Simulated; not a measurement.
# Four-centre ligand exchange

Start structure (Si4H11ClO, closed shell), relaxed at PBE0-D4/def2-TZVP:

```xyz
17
angstrom
Si -0.3725 -0.5839 -0.4069
Si 1.9420 -0.9460 -0.1828
Si -0.7356 1.2892 -1.7791
Si -1.2867 -0.4169 1.7588
O -1.0866 -1.8563 -1.2163
H 1.6041 1.8132 1.1323
Cl 0.6400 2.6385 1.3318
H 2.2325 -2.1823 0.5961
H 2.5675 0.1910 0.5631
H 2.6315 -1.0406 -1.4978
H -1.8064 2.1681 -1.2405
H 0.5139 2.0816 -1.9252
H -1.1422 0.7915 -3.1215
H -0.2395 -0.1804 2.7874
H -1.9215 -1.7367 2.0523
H -2.3287 0.6373 1.8680
H -1.2116 -2.6671 -0.7195
```

The step: Si₄H₁₀O ([OH][Si]([SiH3])([SiH3])[SiH3]) + HCl → Si₃H₇ClO ([OH][Si]([SiH3])([SiH3])[Cl]) + SiH₄; bonds formed: Si1–Cl7, Si2–H6; bonds broken: Si1–Si2, H6–Cl7. Program: an electronic-structure code. Basis: def2-TZVPP and def2-QZVPP. Cores are frozen in the correlated methods. Extrapolation: Hartree–Fock as exp(−7.88 √X), correlation as X^−2.97. Energies below are by CCSD(T) at an estimated basis limit (MP2 extrapolated from triple and quadruple zeta, plus CCSD(T) − MP2 in triple zeta).

Task: What are the electronic barrier and the energy of the step, from the start structure to the end structure? (To be estimated.)

Result: By the calculation: Barrier 26.20 kcal/mol; step energy -25.95 kcal/mol (downhill); reverse barrier, their difference, 52.15 kcal/mol. Barrier and step energy count from the start structure, the reverse barrier from the end structure.

The saddle point: One imaginary mode of 641i cm⁻¹.
| pair | start (Å) | saddle (Å) | end (Å) |
| --- | --- | --- | --- |
| Si1–Cl7 | 3.80 | 2.75 | 2.08 |
| Si2–H6 | 3.08 | 1.72 | 1.48 |
| Si1–Si2 | 2.35 | 2.61 | 4.19 |
| H6–Cl7 | 1.28 | 1.76 | 3.63 |

Zero-point energy (harmonic, PBE0-D4): ZPE is 61.26 kcal/mol at the start and 61.19 kcal/mol at the saddle, so the barrier goes from 26.20 to 26.13 kcal/mol.

The T1 diagnostic stays at or below 0.015.

Labels in which every atom is bracketed show which atoms are joined, not bond orders.

For scale, one of the runs: CCSD(T)/def2-TZVPP, 395 basis functions, launched by `dft run in.yaml --threads 4 --pin off --events-out ev --progress --plain --max-ram 66560MiB --backend cuda --devices 0, --max-vram 37GiB`. Time: 12 s of wall clock on 4 CPU threads of an AMD EPYC 7R13 and a share of one NVIDIA H100; the host was shared. Peak host memory: 0.89 GiB.
